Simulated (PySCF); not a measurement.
C5H5Cl. Atoms are numbered in the order given.

```xyz
11

C      3.3265     0.9828     0.2070
C      2.4650     0.1379     0.1082
C      1.4059    -0.8692     0.0043
C      0.0444    -0.3258     0.3686
C     -0.9897    -0.3486    -0.4718
Cl    -2.5672     0.2618    -0.0662
H      4.0924     1.7303     0.2904
H      1.3869    -1.2840    -1.0180
H      1.6546    -1.7134     0.6745
H     -0.0724     0.1060     1.3670
H     -0.9305    -0.7531    -1.4856
```
Charge 0, spin multiplicity 1.

Geometry: B3LYP-D3(BJ)/def2-SVP. The structure was generated by enumeration; whether it is a known compound was not checked. The values are those of a single conformer.

These are PBE/def2-TZVP run with PySCF values and carry that method's errors.

ESP charges are fitted to the potential on shells at 1.4 to 2.0 van der Waals radii. Atomic charges (e):

```tsv
atom	Löwdin	IAO	Mulliken	ESP fit	meta-Löwdin
C1	-0.10	-0.25	(withheld)	-0.59	-0.22
C2	-0.11	-0.02	-0.03	0.23	-0.03
C3	-0.24	-0.27	(withheld)	-0.34	-0.20
C4	-0.19	-0.15	-0.11	0.09	-0.11
C5	-0.47	-0.17	(withheld)	-0.35	-0.13
Cl6	0.36	-0.02	-0.09	-0.04	-0.04
H7	0.13	0.20	0.16	0.34	0.17
H8	0.16	0.17	(withheld)	0.16	0.14
H9	0.17	0.18	(withheld)	0.15	0.15
H10	0.15	0.17	0.12	0.12	0.13
H11	0.13	0.16	(withheld)	0.24	0.13
```

Q: Fill in the missing entries. (Estimate from the structure and the level; the computed values follow.)

A: 
- C1, Mulliken: -0.15
- C3, Mulliken: -0.24
- C5, Mulliken: -0.06
- H8, Mulliken: 0.13
- H9, Mulliken: 0.14
- H11, Mulliken: 0.13

Computed Mayer and Wiberg (Löwdin basis) orders of the bonds:
```tsv
bond	Mayer	Wiberg
C1–C2	2.70	2.96
C2–C3	1.14	1.29
C3–C4	1.00	1.20
C4–C5	1.90	2.10
C5–Cl6	1.10	1.73
C1–H7	1.01	0.92
C3–H8	0.94	0.81
C3–H9	0.93	0.80
C4–H10	0.94	0.82
C5–H11	0.93	0.86
```
